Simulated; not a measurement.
Ideal-gas functions of Cl2FHSi, SMILES `F[SiH](Cl)Cl` at 800 K and 1 bar, from a frequency run at PBE0-D4/def2-TZVP.

Molar mass 119.0 g/mol, point group Cs (symmetry number 1), electronic degeneracy 1, moments of inertia 104.785, 207.014, 288.425 u Å². Harmonic wavenumbers (cm⁻¹, unscaled): 180, 241, 303, 534, 615, 815, 819, 932, 2316.

Use S(trans) = R[1.5 ln M + 2.5 ln T − 1.1517]; rotational temperatures θ = 24.2544 K / I; S(rot) = R[ln(√π/σ · √(T³/θAθBθC)) + 1.5]; for each mode x = 1.438777 ν̃/T, S = R[x/(eˣ − 1) − ln(1 − e⁻ˣ)] and H = RT x/(eˣ − 1); 1 cm⁻¹ = 0.0119627 kJ/mol; R = 8.31446 J/(mol·K).

By hand: the entropy, in J/(mol·K).

Translation 189.0. Rotation: θ = 0.2315, 0.1172, 0.0841 K, giving 125.9. Vibration, mode by mode: 17.73, 15.33, 13.46, 8.96, 7.89, 5.84, 5.81, 4.93, 0.68, in all 80.6. Electronic 0.0. Sum 395.5 J/(mol·K).

By hand: H − E and G − E in kJ/mol, counted from the electronic energy.

Zero-point energy ½ × 6755 × 0.0119627 = 40.4; thermal vibration 32.4; translation, rotation and pV give 4 RT = 26.6. H − E = 99.4 kJ/mol, and G − E = 99.4 − 800 × 395.5/1000 = -217.0 kJ/mol.

Vibration gives 20 % of the entropy.

Wall-clock times of runs on this molecule (5 atoms): PBE0-D4/def2-TZVP relaxation, 12 s; PBE0-D4/def2-TZVP vibrational analysis, 53 s. They ran on 2 threads (processor not recorded). The program was a development build.
